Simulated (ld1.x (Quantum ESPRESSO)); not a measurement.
## LDA (PZ) RRKJ dataset for Rn (Z = 86), scalar-relativistic all-electron reference.

The input file (ld1.x (Quantum ESPRESSO) 7.5):

```
&input
   title='Rn', zed=86., rel=1, dft='PZ', iswitch=3,
   config='[Xe] 4f14 5d10 6s2 6p6',
   nld=3, rlderiv=1.90, eminld=-5.0, emaxld=5.0, deld=0.02
 /
 &inputp
   pseudotype=2, tm=.false., rho0=0.02, lloc=2,
   nlcc=.false.,
   file_pseudopw='Rn.UPF', file_wfcaegen='ae.wfc', file_wfcncgen='nc.wfc', file_beta='beta', file_chi='chi'
 /
3
6S  1  0   2.00   0.00  1.40  1.40  0.0
6P  2  1   6.00   0.00  1.60  1.60  0.0
5D  3  2  10.00   0.00  1.75  1.75  0.0
 &test
   configts(1)='5d10 6s2 6p6'
 /
```

Command:

```bash
ld1.x < Rn.in > Rn.out
```

Output (shortened: banner, matrices, multipoles, cross overlaps and the repeated all-electron block are left out):

```
[... start of the log left out ...]

     normalization and overlap integrals

     s(1S/1S) =  1.000000  <r> =   0.0150  <r2> =    0.0003  r(max) =   0.0092
     s(2S/2S) =  1.000000  <r> =   0.0633  <r2> =    0.0048  r(max) =   0.0534
     s(2P/2P) =  1.000000  <r> =   0.0580  <r2> =    0.0041  r(max) =   0.0449
     s(3S/3S) =  1.000000  <r> =   0.1632  <r2> =    0.0305  r(max) =   0.1508
     s(3P/3P) =  1.000000  <r> =   0.1660  <r2> =    0.0320  r(max) =   0.1527
     s(4S/4S) =  1.000000  <r> =   0.3568  <r2> =    0.1436  r(max) =   0.3356
     s(4P/4P) =  1.000000  <r> =   0.3819  <r2> =    0.1657  r(max) =   0.3572
     s(3D/3D) =  1.000000  <r> =   0.1506  <r2> =    0.0265  r(max) =   0.1235
     s(5S/5S) =  1.000000  <r> =   0.7680  <r2> =    0.6600  r(max) =   0.7194
     s(5P/5P) =  1.000000  <r> =   0.8704  <r2> =    0.8521  r(max) =   0.8051
     s(4D/4D) =  1.000000  <r> =   0.3990  <r2> =    0.1834  r(max) =   0.3617
     s(4F/4F) =  1.000000  <r> =   0.4072  <r2> =    0.1963  r(max) =   0.3192
     s(5D/5D) =  1.000000  <r> =   1.0773  <r2> =    1.3296  r(max) =   0.9353
     s(6S/6S) =  1.000000  <r> =   1.8578  <r2> =    3.8869  r(max) =   1.6416
     s(6P/6P) =  1.000000  <r> =   2.4763  <r2> =    7.0373  r(max) =   2.0558

     ------------------------ End of All-electron run ------------------------

     --------------------- Generating NC pseudopotential ---------------------

      Generating local pot.: lloc=2, matching radius rcloc =   1.7500
     Message from routine compute phi:
     negative determinant

      ld=   0.758796 f2ae  3.383882 faenor  0.216244
           0        1286        1285   99.052766564757192

 %%%%%%%%%%%%%%%%%%%%%%%%%%%%%%%%%%%%%%%%%%%%%%%%%%%%%%%%%%%%%%%%%%%%%%%%%%%%%%
     Error in routine compute_chi (1):
     n is too large
 %%%%%%%%%%%%%%%%%%%%%%%%%%%%%%%%%%%%%%%%%%%%%%%%%%%%%%%%%%%%%%%%%%%%%%%%%%%%%%

     stopping ...
```

The run stopped because the Bessel-function wave could not be built (negative determinant in compute_phi), and the routine for χ then failed on it.

The run took about 0.15 s on one core of a shared server CPU.
